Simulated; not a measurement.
Values are calculated unless marked as measured or tabulated.
Md91+, configuration [Ne]. Code: a radial shooting solver on a logarithmic mesh with Libxc functionals. Model: Dirac Kohn-Sham, PBE, spin-unpolarised, spherical densities, point nucleus. Some entries of the table are withheld. Estimate them.

orbital  occ.  eigenvalue (hartree)  <r> (bohr)  r(max) (bohr)
1s1/2       2             -5753.322     0.01175       0.006734
2s1/2       2             -1396.917         (1)            (2)
2p1/2       2             -1367.973     0.03818            (3)
2p3/2       4             -1133.903     0.04932            (4)
3s1/2       0             -573.3821      0.1178         0.1129
3p1/2       0                   (5)      0.1089            (6)
3p3/2       0                   (7)      0.1254            (8)

Answer. 
(1) 2s1/2 <r> (bohr): 0.04789
(2) 2s1/2 r(max) (bohr): 0.04142
(3) 2p1/2 r(max) (bohr): 0.02862
(4) 2p3/2 r(max) (bohr): 0.03862
(5) 3p1/2 eigenvalue (hartree): -563.7378
(6) 3p1/2 r(max) (bohr): 0.1032
(7) 3p3/2 eigenvalue (hartree): -497.5652
(8) 3p3/2 r(max) (bohr): 0.1203

Cost: the run behind this needed 0.04 s of wall time on one thread (processor not recorded).
